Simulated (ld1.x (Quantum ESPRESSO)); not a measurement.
# Which change was made? (Rn, TM)

```json
{
  "Element": "Rn (Z = 86)",
  "Generator": "ld1.x (Quantum ESPRESSO) 7.5",
  "Type": "norm-conserving Troullier–Martins (Kleinman–Bylander form)",
  "Functional": "LDA (PZ)",
  "Relativity": "scalar-relativistic",
  "Frozen core": "[Xe] 4f14 5d10",
  "Valence charge": "8",
  "Reference configuration": "6s2 6p5.5 (charge +0.5)",
  "Partial waves": "6p (bound): rc 2.05 bohr; 6d channel at 0.4 Ry: rc 2.00 bohr; 6s (bound): rc 1.30 bohr",
  "Local potential": "the s channel",
  "Core correction": "a·sin(br)/r model core, default radius (core density twice the valence density)"
}
```

Cutoffs, loose and tight: the cutoffs (Ry, on a coarse ladder) from which the occupation-weighted sum of valence levels, in a spherical-Bessel basis at the reference potential, stays within 10 and 1 mRy of its value at 400 Ry. They do not see the model core or the augmentation charge, which bear on the density cutoff. Test errors are all-electron minus pseudo excitation energies from the reference, over the configurations 6s2 6p6; 6s2 6p5; 6s2 6p4; 6s2 6p2; 6s2 6p3; 6s1 6p6 (two spin-polarised tests are not counted in the largest error); variants that change the core or the reference have their own tests.

The base gives: outcome: generated; cutoff, loose: 120 Ry; cutoff, tight: 230 Ry; bound ghosts: d; largest test error (meV): -142.

**Question.** After one change the result is: outcome: generated; cutoff, loose: 120 Ry; cutoff, tight: 230 Ry; bound ghosts: d; largest test error (meV): +157. Which change was it?
A. core correction none
B. wave 6s (bound): rc 1.30 bohr becomes 6s (bound): rc 1.82 bohr
C. type PAW; waves now 6s (bound): rcut 1.15, rcutus 1.30 bohr; 6s channel at -1 Ry: rcut 1.15, rcutus 1.30 bohr; 6p (bound): rcut 1.80, rcutus 2.05 bohr; 6p channel at 2.85 Ry: rcut 1.80, rcutus 2.05 bohr; 6d channel at 0.4 Ry: rcut 1.75, rcutus 2.00 bohr; local potential all-electron potential smoothed inside 2.00 bohr (lloc = -2); augmentation PSQ, radius 1.05 bohr
D. reference 6s2 6p4
E. all radii but the core radius scaled by about 0.73 (s 0.96, p 1.50, d 1.46 bohr)

**Answer.** A. The others give: wave 6s (bound): rc 1.30 bohr becomes 6s (bound): rc 1.82 bohr → outcome: generated; cutoff, loose: 35 Ry; cutoff, tight: 60 Ry; bound ghosts: d; largest test error (meV): -162 | reference 6s2 6p4 → outcome: generated; cutoff, loose: 120 Ry; cutoff, tight: 230 Ry; bound ghosts: d; largest test error (meV): -78 | all radii but the core radius scaled by about 0.73 (s 0.96, p 1.50, d 1.46 bohr) → outcome: failed: run_pseudo: Errors in PS-KS equation | type PAW; waves now 6s (bound): rcut 1.15, rcutus 1.30 bohr; 6s channel at -1 Ry: rcut 1.15, rcutus 1.30 bohr; 6p (bound): rcut 1.80, rcutus 2.05 bohr; 6p channel at 2.85 Ry: rcut 1.80, rcutus 2.05 bohr; 6d channel at 0.4 Ry: rcut 1.75, rcutus 2.00 bohr; local potential all-electron potential smoothed inside 2.00 bohr (lloc = -2); augmentation PSQ, radius 1.05 bohr → outcome: failed: new_paw_hamiltonian: negative rho.

Timing: 6 timed runs behind this (2 unconverged or failed) lasted 0.19 to 2.7 s of wall time each (median 1.9 s), on one thread (processor not recorded).
